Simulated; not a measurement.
Reactions of CH6OS2Si, SMILES `CSS[SiH2]O`.

Isolated molecules relaxed with PBE0-D4/def2-TZVP; ΔE leaves out vibrations. CBS: MP2 limit from def2 TZ/QZ plus the TZ coupled-cluster correction, frozen cores. This one scheme is used for every species. Open shells (•) are unrestricted, without spin–orbit coupling. One conformer a species, not always the lowest.

**Question.** Order these by ΔE at CCSD(T)/CBS, lowest first. (An estimate is asked.)
A. `CSS[SiH2]O` + SiH₄ → `CSS[SiH2][SiH3]` + H₂O
B. `CSS[SiH2]O` → `CS[S]`• + `O[SiH2]`•
C. `CSS[SiH2]O` + `O[Si](F)(Cl)Cl` → `O[SiH2]O[Si](F)(Cl)Cl` + `CSS`
D. `CSS[SiH2]O` + `N=C=S` → `CN=C=S` + `O[SiH2]SS`
E. `CSS[SiH2]O` → `[CH2]` (triplet) + `O[SiH2]SS`
F. `CSS[SiH2]O` + H₂ → `CSS[SiH3]` + H₂O

**Answer.** C (-0.60 eV), D (+0.25 eV), F (+0.82 eV), A (+0.98 eV), B (+3.38 eV), E (+4.58 eV).

Largest T1 diagnostic: 0.022, for `CS[S]`•.

Wall times of runs on species here: PBE0-D4/def2-TZVP vibrational analysis (13 runs), 0.15 s to 3 min each. They ran on 2 to 4 threads of AMD EPYC 7R13 or Arm Neoverse V2 (where recorded). Some shared hosts; development build.
